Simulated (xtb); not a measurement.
C6H17SSi2, charge -1, singlet, geometry from GFN2-xTB of the parent state (a state made from the parent by changing its charge); GFN1-xTB in xtb 6.7.1.

Input for xtb:
```
$ xtb mol.xyz --gfn 1 --chrg -1 --uhf 0 --json

# file mol.xyz
26

C     -2.98665104    -0.89604106    -0.83542637
Si    -1.85106876    -0.01324979     0.30803249
C     -2.50699113     1.63521279     0.99466977
C     -1.28475992    -1.15413694     1.71958620
S     -0.18810697     0.58734988    -1.03521426
Si     1.74178894    -0.04674321    -0.26348473
C      2.12727590     0.86185396     1.36849894
C      2.95929493     0.49694910    -1.61881731
C      1.82045180    -1.93705242    -0.03233577
H     -3.51606225    -0.38100657    -1.61749447
H     -3.03112524    -1.96955349    -0.89544938
H     -2.77078369     2.30427624     0.18193259
H     -3.39272283     1.48201243     1.60324722
H     -1.76353689     2.14046171     1.60551272
H     -0.46684493    -0.73237617     2.29453754
H     -0.96472427    -2.11808150     1.33916660
H     -2.11020335    -1.32891109     2.40196182
H      1.44431178     0.58215287     2.16501221
H      3.13430992     0.63768387     1.70700074
H      2.05378488     1.93767680     1.23823198
H      2.76253687    -0.02300771    -2.55108446
H      2.87490261     1.56084655    -1.81624725
H      3.98518093     0.28984367    -1.32982769
H      1.27378085    -2.45178367    -0.81683517
H      2.84976222    -2.28058885    -0.06768691
H      1.40533881    -2.24805378     0.92072841
```

Write the output that xtb gives for this input, abridged.


```
   ID    Z sym.   atoms
    1    6 C      1, 3, 4, 7-9
    2   14 Si     2, 6
    3   16 S      5
    4    1 H      10-26

           -------------------------------------------------
          |                Calculation Setup                |
           -------------------------------------------------

           -------------------------------------------------
          |                 G F N 1 - x T B                 |
           -------------------------------------------------

          ...................................................
          :                      SETUP                      :
          :.................................................:
          :  # basis functions                  88          :
          :  # atomic orbitals                  85          :
          :  # shells                           55          :
          :  # electrons                        56          :
          :  # halogen bonds                     0          :
          :  max. iterations                   250          :
          :  Hamiltonian                  GFN1-xTB          :
          :  restarted?                      false          :
          :  GBSA solvation                  false          :
          :  PC potential                    false          :
          :  electronic temp.          300.0000000     K    :
          :  accuracy                    1.0000000          :
          :  -> integral cutoff          0.2500000E+02      :
          :  -> integral neglect         0.1000000E-07      :
          :  -> SCF convergence          0.1000000E-05 Eh   :
          :  -> wf. convergence          0.2000000E-04 e    :
          :  Broyden damping             0.4000000          :
          :  net charge                         -1          :
          :  unpaired electrons                  0          :
          ...................................................

 iter      E             dE          RMSdq      gap      omega  full diag
   1    -29.8465936 -0.298466E+02  0.824E+00    4.93       0.0  T
   2    -29.8898456 -0.432520E-01  0.494E+00    3.47       1.0  T
   3    -29.8886151  0.123045E-02  0.551E-01    2.85       1.0  T
   4    -29.8921607 -0.354561E-02  0.140E-01    3.09       1.0  T
   5    -29.8924320 -0.271241E-03  0.358E-02    3.13       1.0  T
   6    -29.8924447 -0.127523E-04  0.156E-02    3.14       1.3  T
   7    -29.8924485 -0.380066E-05  0.532E-03    3.14       3.7  T
   8    -29.8924487 -0.146018E-06  0.120E-03    3.14      16.3  T
   9    -29.8924487 -0.109989E-07  0.270E-04    3.14      72.7  T
  10    -29.8924487 -0.212022E-09  0.524E-05    3.14     374.1  T
  11    -29.8924487 -0.387352E-10  0.172E-05    3.14    1137.6  T

   *** convergence criteria satisfied after 11 iterations ***

         :::::::::::::::::::::::::::::::::::::::::::::::::::::
         ::                     SUMMARY                     ::
         :::::::::::::::::::::::::::::::::::::::::::::::::::::
         :: total energy             -29.524055700604 Eh    ::
         :: gradient norm              0.116052013412 Eh/a0 ::
         :: HOMO-LUMO gap              3.137685470581 eV    ::
         ::.................................................::
         :: SCC energy               -29.892448684158 Eh    ::
         :: -> electrostatic           0.110828922807 Eh    ::
         :: repulsion energy           0.382712637282 Eh    ::
         :: dispersion energy         -0.014319653728 Eh    ::
         :: halogen bond corr.         0.000000000000 Eh    ::
         :: add. restraining           0.000000000000 Eh    ::
         :: total charge              -1.000000000000 e     ::
         :::::::::::::::::::::::::::::::::::::::::::::::::::::

           -------------------------------------------------
          |                Property Printout                |
           -------------------------------------------------

    * Orbital Energies and Occupations

[...]

  Mulliken/CM5 charges         n(s)   n(p)   n(d)
     1C    -0.50327 -0.56344   0.979  3.524  0.000
     2Si    0.14760 -0.02839   1.191  1.845  0.816
     3C    -0.18269 -0.29438   0.998  3.184  0.000
     4C    -0.18047 -0.29298   1.000  3.180  0.000
     5S    -0.21738 -0.17991   1.878  4.349 -0.010
     6Si    0.21570  0.03536   1.228  1.757  0.799
     7C    -0.18905 -0.30161   1.001  3.188  0.000
     8C    -0.19349 -0.30543   1.001  3.193  0.000
     9C    -0.18591 -0.29863   1.000  3.186  0.000
    10H     0.00266  0.05803   0.997  0.000  0.000
    11H     0.00231  0.05743   0.998  0.000  0.000
    12H     0.01466  0.07020   0.985  0.000  0.000
    13H     0.00506  0.06006   0.995  0.000  0.000
    14H     0.00247  0.05747   0.998  0.000  0.000
    15H     0.00647  0.06235   0.994  0.000  0.000
    16H     0.01960  0.07549   0.980  0.000  0.000
    17H     0.00767  0.06313   0.992  0.000  0.000
    18H     0.03805  0.09330   0.962  0.000  0.000
    19H     0.01227  0.06728   0.988  0.000  0.000
    20H     0.02593  0.08112   0.974  0.000  0.000
    21H     0.02739  0.08275   0.973  0.000  0.000
    22H     0.02467  0.08008   0.975  0.000  0.000
    23H     0.01388  0.06893   0.986  0.000  0.000
    24H     0.03781  0.09310   0.962  0.000  0.000
    25H     0.01191  0.06708   0.988  0.000  0.000
    26H     0.03615  0.09162   0.964  0.000  0.000

Wiberg/Mayer (AO) data.
largest (>0.10) Wiberg bond orders for each atom

 ---------------------------------------------------------------------------
     #   Z sym  total        # sym  WBO       # sym  WBO       # sym  WBO
 ---------------------------------------------------------------------------
     1   6 C    3.673 --     2 Si   1.635    11 H    0.948    10 H    0.948
     2  14 Si   4.842 --     1 C    1.635     4 C    0.966     3 C    0.963
                             5 S    0.899
     3   6 C    3.930 --    14 H    0.963     2 Si   0.963    13 H    0.963
                            12 H    0.960
     4   6 C    3.934 --     2 Si   0.966    17 H    0.960    15 H    0.959
                            16 H    0.958
     5  16 S    2.473 --     6 Si   1.368     2 Si   0.899
     6  14 Si   4.801 --     5 S    1.368     9 C    0.991     7 C    0.986
                             8 C    0.985
     7   6 C    3.942 --     6 Si   0.986    19 H    0.958    20 H    0.954
                            18 H    0.951
     8   6 C    3.933 --     6 Si   0.985    23 H    0.957    22 H    0.954
                            21 H    0.954
     9   6 C    3.947 --     6 Si   0.991    25 H    0.956    24 H    0.952
                            26 H    0.952
    10   1 H    1.003 --     1 C    0.948
    11   1 H    1.003 --     1 C    0.948
    12   1 H    1.008 --     3 C    0.960
    13   1 H    1.012 --     3 C    0.963
    14   1 H    1.007 --     3 C    0.963
    15   1 H    1.006 --     4 C    0.959
    16   1 H    1.006 --     4 C    0.958
    17   1 H    1.010 --     4 C    0.960
    18   1 H    1.007 --     7 C    0.951
    19   1 H    1.005 --     7 C    0.958
    20   1 H    1.008 --     7 C    0.954
    21   1 H    1.005 --     8 C    0.954
    22   1 H    1.007 --     8 C    0.954
    23   1 H    1.002 --     8 C    0.957
    24   1 H    1.007 --     9 C    0.952
    25   1 H    1.005 --     9 C    0.956
    26   1 H    1.007 --     9 C    0.952
 ---------------------------------------------------------------------------

Topologies differ in total number of bonds
Writing topology from bond orders to xtbtopo.mol

 dipole moment from electron density (au)
     X       Y       Z
   3.7644   0.5711   1.4302  total (Debye):   10.338

           -------------------------------------------------
          | TOTAL ENERGY              -29.524055700604 Eh   |
          | GRADIENT NORM               0.116052013412 Eh/α |
          | HOMO-LUMO GAP               3.137685470581 eV   |
           -------------------------------------------------

normal termination of xtb
```
